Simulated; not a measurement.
Task: The plutonium ion Pu50+, configuration [Kr] 4d8 (the NIST ground configuration). All-electron calculation, non-relativistic Kohn-Sham, LDA (Slater exchange, Perdew-Wang correlation), spin-unpolarised, spherical densities, point nucleus; relativity is left out, which matters for an element this heavy. Program: a radial shooting solver on a logarithmic mesh with Libxc functionals. Some entries of the table are withheld. Estimate them.

| orbital | occ. | eigenvalue (eV) | r(max) (bohr) |
|---|---|---|---|
| 1s | 2 | (1) | 0.01069 |
| 2s | 2 | -20734.62 | 0.05778 |
| 2p | 6 | (2) | (3) |
| 3s | 2 | -7015.092 | 0.1551 |
| 3p | 6 | -6739.804 | 0.1452 |
| 3d | 10 | -6229.244 | 0.1130 |
| 4s | 2 | -3254.142 | 0.3219 |
| 4p | 6 | (4) | (5) |
| 4d | 8 | -2897.816 | 0.2992 |
| 5s | 0 | -1873.024 | 0.5703 |
| 5p | 0 | -1810.359 | (6) |

Result: 
(1) 1s eigenvalue (eV): -107429.8
(2) 2p eigenvalue (eV): -20157.96
(3) 2p r(max) (bohr): 0.04469
(4) 4p eigenvalue (eV): -3126.983
(5) 4p r(max) (bohr): 0.3164
(6) 5p r(max) (bohr): 0.5712

Time and hardware: the calculation behind this needed 0.09 s of wall time on one thread (processor not recorded).
